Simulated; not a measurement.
Relaxation of trans-V(NH3)2(acac)2 (C10H20N2O4V) with UKS PBE-D4/def2-SVP.

```sh
$ dft run in.yaml --threads 2 --pin off --events-out ev --progress --plain --max-ram 32768MiB --backend cuda --devices 0, --max-vram 18GiB
```

```yaml
crystal:
  periodic: [false, false, false]
  atoms:
    - {symbol: C, position_ang: [2.755550, 0.951430, 0.002100]}
    - {symbol: C, position_ang: [4.247300, 0.648500, -0.010710]}
    - {symbol: C, position_ang: [2.363240, 2.295940, -0.004760]}
    - {symbol: C, position_ang: [1.031080, 2.727730, 0.010490]}
    - {symbol: C, position_ang: [0.772140, 4.227950, 0.007210]}
    - {symbol: C, position_ang: [-2.756430, -0.952940, -0.000930]}
    - {symbol: C, position_ang: [-4.248820, -0.653400, 0.005810]}
    - {symbol: C, position_ang: [-2.361380, -2.296600, 0.001780]}
    - {symbol: C, position_ang: [-1.028300, -2.725920, -0.010350]}
    - {symbol: C, position_ang: [-0.766710, -4.225620, -0.012310]}
    - {symbol: N, position_ang: [-0.012950, -0.022310, 2.189090]}
    - {symbol: N, position_ang: [0.008200, 0.025000, -2.177950]}
    - {symbol: O, position_ang: [1.982620, -0.039160, 0.017780]}
    - {symbol: O, position_ang: [0.018110, 1.984010, 0.027420]}
    - {symbol: O, position_ang: [-1.985480, 0.039470, -0.009980]}
    - {symbol: O, position_ang: [-0.016830, -1.980190, -0.020610]}
    - {symbol: V, position_ang: [-0.000800, 0.001330, 0.005420]}
    - {symbol: H, position_ang: [-0.725580, -0.654410, 2.543140]}
    - {symbol: H, position_ang: [-0.199600, 0.921820, 2.515420]}
    - {symbol: H, position_ang: [0.903860, -0.326580, 2.504370]}
    - {symbol: H, position_ang: [0.683640, 0.695360, -2.534520]}
    - {symbol: H, position_ang: [-0.924690, 0.277920, -2.491460]}
    - {symbol: H, position_ang: [0.245550, -0.907810, -2.503920]}
    - {symbol: H, position_ang: [4.845030, 1.554180, 0.007480]}
    - {symbol: H, position_ang: [4.496870, 0.032390, 0.851480]}
    - {symbol: H, position_ang: [4.488640, 0.074370, -0.903740]}
    - {symbol: H, position_ang: [3.137330, 3.048550, -0.018460]}
    - {symbol: H, position_ang: [1.695380, 4.798570, 0.004970]}
    - {symbol: H, position_ang: [0.185090, 4.493590, 0.884760]}
    - {symbol: H, position_ang: [0.183900, 4.488810, -0.870990]}
    - {symbol: H, position_ang: [-4.843940, -1.560550, 0.030760]}
    - {symbol: H, position_ang: [-4.487330, -0.039200, 0.872550]}
    - {symbol: H, position_ang: [-4.504350, -0.078470, -0.882720]}
    - {symbol: H, position_ang: [-3.134160, -3.050570, 0.009640]}
    - {symbol: H, position_ang: [-1.688970, -4.797630, -0.006480]}
    - {symbol: H, position_ang: [-0.173080, -4.487290, 0.862010]}
    - {symbol: H, position_ang: [-0.184140, -4.488270, -0.893800]}
basis:
  gaussian: {orbitals: def2-SVP}
magnetization: {spin_polarized: true, initial_magnetization: 3}
hamiltonian: {xc: pbe, dispersion: d4}
scf: {lower_state_search: "off"}
output: {orbitals: {seedname: orbitals}}
relax: {f_tol: 0.03, max_steps: 70}
```

It took 30 s on 2 threads of AMD EPYC 7R13 on a shared host and a share (18 GiB) of an NVIDIA H100 80GB HBM3, peak host memory 1.1 GiB.

Positions (Å) and forces (eV/Å) at steps 1, 2, 3, 4, 6 of 6:

```xyz
37
step=1 energy=-47507.0906 eV
C     2.756    0.951    0.002    1.646    0.732    0.003
C     4.247    0.648   -0.011   -0.787    0.177    0.018
C     2.363    2.296   -0.005   -0.089   -0.083   -0.031
C     1.031    2.728    0.010    0.770    1.618   -0.001
C     0.772    4.228    0.007    0.157   -0.793    0.008
C    -2.756   -0.953   -0.001   -1.636   -0.732    0.003
C    -4.249   -0.653    0.006    0.786   -0.172    0.003
C    -2.361   -2.297    0.002    0.091    0.084    0.031
C    -1.028   -2.726   -0.010   -0.775   -1.622   -0.009
C    -0.767   -4.226   -0.012   -0.155    0.795   -0.002
N    -0.013   -0.022    2.189   -0.021   -0.011   -0.741
N     0.008    0.025   -2.178    0.024    0.010    0.736
O     1.983   -0.039    0.018   -0.670   -1.408    0.028
O     0.018    1.984    0.027   -1.426   -0.609    0.033
O    -1.985    0.039   -0.010    0.672    1.410   -0.019
O    -0.017   -1.980   -0.021    1.424    0.606   -0.020
V    -0.001    0.001    0.005   -0.007    0.007   -0.005
H    -0.726   -0.654    2.543   -0.291   -0.264    0.276
H    -0.200    0.922    2.515   -0.058    0.378    0.272
H     0.904   -0.327    2.504    0.371   -0.108    0.271
H     0.684    0.695   -2.535    0.278    0.278   -0.276
H    -0.925    0.278   -2.491   -0.378    0.089   -0.271
H     0.246   -0.908   -2.504    0.079   -0.373   -0.271
H     4.845    1.554    0.007    0.435    0.545    0.007
H     4.497    0.032    0.851    0.205   -0.443    0.525
H     4.489    0.074   -0.904    0.209   -0.423   -0.553
H     3.137    3.049   -0.018    0.472    0.453   -0.009
H     1.695    4.799    0.005    0.557    0.417   -0.003
H     0.185    4.494    0.885   -0.426    0.219    0.537
H     0.184    4.489   -0.871   -0.429    0.219   -0.541
H    -4.844   -1.561    0.031   -0.436   -0.548    0.015
H    -4.487   -0.039    0.873   -0.202    0.443    0.528
H    -4.504   -0.078   -0.883   -0.214    0.422   -0.548
H    -3.134   -3.051    0.010   -0.472   -0.456    0.007
H    -1.689   -4.798   -0.006   -0.558   -0.420    0.004
H    -0.173   -4.487    0.862    0.432   -0.220    0.537
H    -0.184   -4.488   -0.894    0.423   -0.217   -0.540
37
step=2 energy=-47507.3961 eV
C     2.798    0.973    0.003    0.599    0.258   -0.018
C     4.285    0.646   -0.011   -0.372    0.101    0.012
C     2.397    2.329   -0.010   -0.113   -0.107   -0.003
C     1.053    2.770    0.011    0.270    0.588   -0.009
C     0.770    4.266    0.008    0.092   -0.375    0.004
C    -2.799   -0.974    0.001   -0.595   -0.256    0.000
C    -4.287   -0.650    0.005    0.372   -0.099    0.004
C    -2.396   -2.330    0.009    0.113    0.107    0.011
C    -1.051   -2.768   -0.010   -0.272   -0.588    0.007
C    -0.766   -4.264   -0.012   -0.091    0.376   -0.001
N    -0.015   -0.027    2.195   -0.016   -0.008   -0.396
N     0.012    0.029   -2.186    0.012    0.009    0.394
O     2.006   -0.029    0.021   -0.147   -0.403    0.016
O     0.028    2.008    0.030   -0.406   -0.125    0.017
O    -2.009    0.030   -0.012    0.149    0.402   -0.012
O    -0.028   -2.005   -0.023    0.406    0.122   -0.016
V    -0.001    0.001    0.005   -0.004    0.004    0.001
H    -0.728   -0.664    2.562   -0.079   -0.074    0.123
H    -0.205    0.918    2.542   -0.009    0.102    0.125
H     0.904   -0.329    2.531    0.102   -0.022    0.125
H     0.691    0.701   -2.554    0.077    0.077   -0.123
H    -0.921    0.283   -2.521   -0.101    0.017   -0.124
H     0.250   -0.906   -2.532    0.015   -0.101   -0.125
H     4.913    1.549    0.003    0.136    0.135    0.000
H     4.533    0.016    0.861    0.063   -0.128    0.143
H     4.523    0.052   -0.910    0.062   -0.124   -0.148
H     3.181    3.091   -0.025    0.147    0.140   -0.004
H     1.691    4.867    0.002    0.139    0.131   -0.002
H     0.168    4.530    0.895   -0.124    0.066    0.146
H     0.162    4.524   -0.877   -0.126    0.066   -0.145
H    -4.913   -1.554    0.033   -0.136   -0.136    0.003
H    -4.523   -0.016    0.878   -0.062    0.129    0.142
H    -4.539   -0.060   -0.893   -0.064    0.123   -0.150
H    -3.179   -3.093    0.020   -0.147   -0.141    0.004
H    -1.686   -4.867   -0.003   -0.139   -0.132    0.002
H    -0.152   -4.524    0.868    0.126   -0.066    0.144
H    -0.169   -4.525   -0.903    0.123   -0.066   -0.147
37
step=3 energy=-47507.4355 eV
C     2.819    0.986   -0.002    0.064    0.034    0.032
C     4.300    0.648   -0.010   -0.063    0.021   -0.014
C     2.412    2.345   -0.018   -0.031   -0.030   -0.013
C     1.066    2.791    0.008    0.034    0.061    0.013
C     0.772    4.281    0.009    0.020   -0.063   -0.006
C    -2.820   -0.986    0.002   -0.064   -0.033   -0.001
C    -4.301   -0.651    0.005    0.063   -0.021    0.002
C    -2.412   -2.345    0.017    0.031    0.029    0.009
C    -1.065   -2.790   -0.006   -0.035   -0.059   -0.021
C    -0.769   -4.279   -0.012   -0.020    0.063    0.011
N    -0.019   -0.032    2.190   -0.007   -0.003   -0.111
N     0.018    0.033   -2.182    0.003    0.004    0.111
O     2.021   -0.022    0.024    0.010   -0.020   -0.009
O     0.035    2.022    0.034   -0.019    0.014   -0.003
O    -2.023    0.023   -0.017   -0.009    0.019   -0.002
O    -0.035   -2.020   -0.028    0.019   -0.017    0.003
V    -0.001    0.001    0.004   -0.003    0.002   -0.001
H    -0.726   -0.674    2.570   -0.001   -0.003    0.029
H    -0.215    0.909    2.556    0.004   -0.001    0.028
H     0.900   -0.326    2.544    0.000    0.004    0.030
H     0.698    0.703   -2.562    0.003    0.002   -0.030
H    -0.912    0.289   -2.538    0.001   -0.004   -0.029
H     0.253   -0.899   -2.547   -0.003    0.000   -0.029
H     4.947    1.546   -0.003   -0.002   -0.012   -0.001
H     4.543    0.016    0.870    0.001    0.004   -0.003
H     4.538    0.037   -0.906    0.005    0.001    0.007
H     3.201    3.111   -0.037   -0.003   -0.003   -0.002
H     1.687    4.902   -0.002   -0.012   -0.002    0.000
H     0.166    4.541    0.902    0.003    0.002   -0.003
H     0.148    4.538   -0.873    0.002    0.003    0.006
H    -4.947   -1.549    0.037    0.002    0.012   -0.001
H    -4.535   -0.003    0.876   -0.003   -0.003   -0.005
H    -4.551   -0.056   -0.899   -0.003   -0.002    0.004
H    -3.200   -3.112    0.034    0.003    0.004    0.002
H    -1.684   -4.901    0.003    0.011    0.002    0.000
H    -0.140   -4.538    0.866   -0.002   -0.004   -0.006
H    -0.169   -4.537   -0.910   -0.003   -0.001    0.003
37
step=4 energy=-47507.4367 eV
C     2.820    0.986    0.004   -0.001   -0.001   -0.047
C     4.299    0.651   -0.011   -0.006    0.002    0.013
C     2.412    2.345   -0.017   -0.007   -0.008    0.016
C     1.066    2.792    0.010   -0.002   -0.002   -0.012
C     0.773    4.280    0.008    0.002   -0.006    0.000
C    -2.821   -0.987    0.002    0.000    0.001   -0.004
C    -4.300   -0.653    0.006    0.006   -0.002    0.003
C    -2.412   -2.345    0.019    0.008    0.007   -0.006
C    -1.066   -2.791   -0.010    0.002    0.003    0.032
C    -0.772   -4.279   -0.011   -0.002    0.006   -0.009
N    -0.021   -0.035    2.186   -0.003   -0.002   -0.038
N     0.021    0.036   -2.180    0.002    0.002    0.038
O     2.023   -0.023    0.026    0.009    0.007    0.016
O     0.034    2.024    0.035    0.007    0.008    0.008
O    -2.025    0.023   -0.019   -0.006   -0.007   -0.004
O    -0.034   -2.022   -0.031   -0.007   -0.010   -0.013
V    -0.001    0.001    0.003   -0.001    0.002    0.000
H    -0.726   -0.679    2.570    0.001    0.000    0.009
H    -0.220    0.903    2.557    0.001   -0.001    0.010
H     0.897   -0.326    2.545   -0.001    0.001    0.010
H     0.702    0.705   -2.564    0.000   -0.001   -0.009
H    -0.907    0.292   -2.541    0.001   -0.001   -0.011
H     0.256   -0.895   -2.549   -0.001    0.001   -0.010
H     4.947    1.547   -0.008   -0.004   -0.006    0.001
H     4.547    0.020    0.869    0.005    0.004   -0.005
H     4.535    0.037   -0.907   -0.006    0.004    0.007
H     3.200    3.111   -0.039   -0.005   -0.005    0.003
H     1.688    4.901   -0.004   -0.006   -0.003    0.000
H     0.169    4.543    0.902    0.005    0.001   -0.005
H     0.148    4.537   -0.873    0.004   -0.002    0.007
H    -4.947   -1.549    0.038    0.003    0.006    0.000
H    -4.535   -0.004    0.876    0.000   -0.004   -0.006
H    -4.552   -0.058   -0.898    0.001   -0.004    0.006
H    -3.200   -3.112    0.038    0.005    0.005   -0.001
H    -1.686   -4.901    0.007    0.006    0.003   -0.001
H    -0.141   -4.536    0.867   -0.005    0.004   -0.006
H    -0.173   -4.540   -0.908   -0.004   -0.003    0.006
37
step=6 energy=-47507.4371 eV
C     2.819    0.985   -0.001   -0.007   -0.004    0.003
C     4.298    0.652   -0.011    0.006   -0.002   -0.001
C     2.410    2.343   -0.021    0.003    0.002   -0.003
C     1.064    2.791    0.008   -0.004   -0.007    0.007
C     0.773    4.278    0.008   -0.002    0.006   -0.002
C    -2.820   -0.985    0.003    0.007    0.004   -0.005
C    -4.299   -0.652    0.007   -0.006    0.002    0.001
C    -2.410   -2.343    0.022   -0.003   -0.003    0.003
C    -1.065   -2.790   -0.007    0.004    0.007   -0.001
C    -0.773   -4.278   -0.009    0.001   -0.006    0.000
N    -0.026   -0.040    2.183    0.000    0.000    0.004
N     0.026    0.040   -2.179    0.000    0.000   -0.004
O     2.023   -0.025    0.027    0.001    0.002   -0.001
O     0.032    2.024    0.037    0.003    0.000   -0.001
O    -2.024    0.025   -0.022    0.000   -0.002   -0.001
O    -0.033   -2.023   -0.034   -0.002   -0.001   -0.001
V    -0.001    0.001    0.002   -0.001    0.000    0.000
H    -0.728   -0.687    2.567    0.000   -0.001   -0.001
H    -0.230    0.896    2.559   -0.001   -0.001   -0.001
H     0.892   -0.327    2.547    0.000    0.000   -0.001
H     0.708    0.709   -2.562    0.001    0.000    0.001
H    -0.900    0.297   -2.545    0.001    0.001    0.001
H     0.261   -0.890   -2.553    0.001    0.000    0.001
H     4.945    1.549   -0.013    0.000    0.001   -0.001
H     4.547    0.027    0.872    0.000    0.001    0.001
H     4.535    0.033   -0.903   -0.001   -0.001    0.001
H     3.198    3.109   -0.044    0.000    0.000   -0.001
H     1.689    4.899   -0.008    0.001    0.000   -0.001
H     0.173    4.542    0.905    0.001   -0.001    0.001
H     0.145    4.537   -0.870   -0.001    0.000    0.000
H    -4.945   -1.549    0.042    0.000   -0.001    0.000
H    -4.533   -0.002    0.876    0.000    0.000    0.001
H    -4.552   -0.060   -0.897    0.001    0.000    0.000
H    -3.198   -3.109    0.044    0.000    0.000    0.001
H    -1.687   -4.899    0.012   -0.001    0.000    0.001
H    -0.139   -4.536    0.865    0.000    0.001    0.000
H    -0.178   -4.541   -0.909   -0.001    0.000    0.000
```
